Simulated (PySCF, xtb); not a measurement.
Ga2(mu-H)2(H)4 (Ga2H6), SMILES [GaH3].[GaH3] (of the two monomers; the molecule is their bridged dimer), neutral, multiplicity 1.

Harmonic wavenumbers (cm⁻¹) from GFN2-xTB in xtb at its own minimum, in rising order: 130, 247, 268, 304, 352, 379, 515, 622, 654, 671, 687, 698, 1286, 1304, 1614, 1625, 1655, 1682.

Task: What does PySCF 2.14.0 with PBE-D3(BJ)/def2-TZVP give at its own minimum? (The exact figures need the calculation; the answer reports its results.)

Result: 204, 223, 403, 443, 465, 624, 644, 702, 721, 722, 1246, 1292, 1295, 1474, 1955, 1959, 1974, 1981. Paired by order, the mean absolute difference is 205 cm⁻¹ and the zero-point energies are 21.0 and 26.2 kcal/mol.
